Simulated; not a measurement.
Input: A basis named .json is the Basis Set Exchange file of that set.

Input:
```yaml
crystal:
  periodic: [false, false, false]
  atoms:
    - {symbol: C, position_ang: [-1.04934839, -0.01000115, -0.04078540]}
    - {symbol: Si, position_ang: [0.75946497, 0.00723832, 0.02951840]}
    - {symbol: H, position_ang: [-1.40732725, -0.61205719, -0.89091039]}
    - {symbol: H, position_ang: [-1.45130815, 1.00896482, -0.15684383]}
    - {symbol: H, position_ang: [-1.47778377, -0.43823725, 0.87920906]}
basis:
  gaussian:
    orbitals: cc-pwCVTZ.json
total_charge: 1
magnetization: {spin_polarized: false}
correlation: {method: ccsd_t, electrons: outside_noble_gas}
```

Problem. Which total energy does the run end on?

Solution. -328.54807 Eh (CCSD(T)/cc-pwCVTZ).
